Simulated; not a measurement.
Reactions of `COB[SiH3]`.

Program: an electronic-structure code. Geometries: PBE0-D4/def2-TZVP. ΔE: electronic, gas phase. CCSD(T)/CBS is the MP2 limit (def2-TZVPP, def2-QZVPP) plus CCSD(T) − MP2 in def2-TZVPP, frozen cores. This one scheme is used for every species. Functionals use def2-TZVPP. Elements past krypton have def2 core potentials. For Sb, Te outer-core shells are correlated without core-valence functions, which leaves a few kJ/mol of doubt a bond. One conformer a species, not always the lowest.

```csv
reaction,CCSD(T)/CBS(def2) (kJ/mol)
`COB[SiH3]` + H–F → `FB[SiH3]` + CH₃OH,18
`COB[SiH3]` + `O[Si](O)(F)Cl` → `O[Si](F)(Cl)O[SiH3]` + `BOC`,?
`COB[SiH3]` + `CBCl` → `CB(Cl)B[SiH3]` + CH₃OH,?
`COB[SiH3]` + `OB(O)[TeH]` → `OB(O)[Te][SiH3]` + `BOC`,-89
`COB[SiH3]` + `[SbH3]` → `[SiH3][SbH2]` + `BOC`,-58
`COB[SiH3]` → `BOC` + `[SiH2]`,215
```

(1) Fill in the missing values. (Estimate.)

Largest T1 diagnostic: 0.014, for `COB[SiH3]`.

Answers

(1) Computed: `COB[SiH3]` + `O[Si](O)(F)Cl` → `O[Si](F)(Cl)O[SiH3]` + `BOC`: -124.1 kJ/mol; `COB[SiH3]` + `CBCl` → `CB(Cl)B[SiH3]` + CH₃OH: +148.3 kJ/mol.

Wall-clock times of runs on species here: PBE0-D4/def2-TZVP vibrational analysis (11 runs), 0.9 s to 2.5 min each. They ran on 2 to 4 threads of various AMD EPYC, Arm Neoverse and Intel Xeon processors (where recorded). Some shared hosts; development build.
